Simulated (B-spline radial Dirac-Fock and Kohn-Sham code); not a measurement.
## Magnetic form factor of the 6d shell of Bk³⁺

System: Bk³⁺, [Rn] 5f6 6d2 (not the ground configuration).

These are calculated numbers from a B-spline atomic structure program; the model is relativistic Hartree-Fock (Dirac-Fock) wave functions, averaged over the configuration. ⟨j_K⟩ is the integral of the 6d radial density with the spherical Bessel function j_K(4πsr), s = sin θ/λ.

```
s (Å⁻¹)     ⟨j0⟩     ⟨j2⟩     ⟨j4⟩
      0   1.0000   0.0000   0.0000
   0.05   0.8999   0.0392   0.0006
    0.1   0.6516   0.1279   0.0081
   0.15   0.3683   0.2071   0.0303
    0.2   0.1439   0.2366   0.0645
   0.25   0.0124   0.2144   0.0983
    0.3  -0.0397   0.1623   0.1197
   0.35  -0.0432   0.1040   0.1241
    0.4  -0.0257   0.0549   0.1141
   0.45  -0.0044   0.0206   0.0950
    0.5   0.0124   0.0008   0.0726
    0.6   0.0258  -0.0091   0.0326
    0.7   0.0209  -0.0014   0.0082
    0.8   0.0105   0.0076  -0.0016
    0.9   0.0021   0.0124  -0.0025
      1  -0.0024   0.0128   0.0005
    1.1  -0.0033   0.0103   0.0041
    1.2  -0.0021   0.0069   0.0066
    1.4   0.0018   0.0012   0.0077
    1.6   0.0040  -0.0010   0.0053
```

Radial moments of the shell: ⟨r²⟩ = 5.703, ⟨r⁴⟩ = 50.22, ⟨r⁶⟩ = 644.1 in powers of bohr.
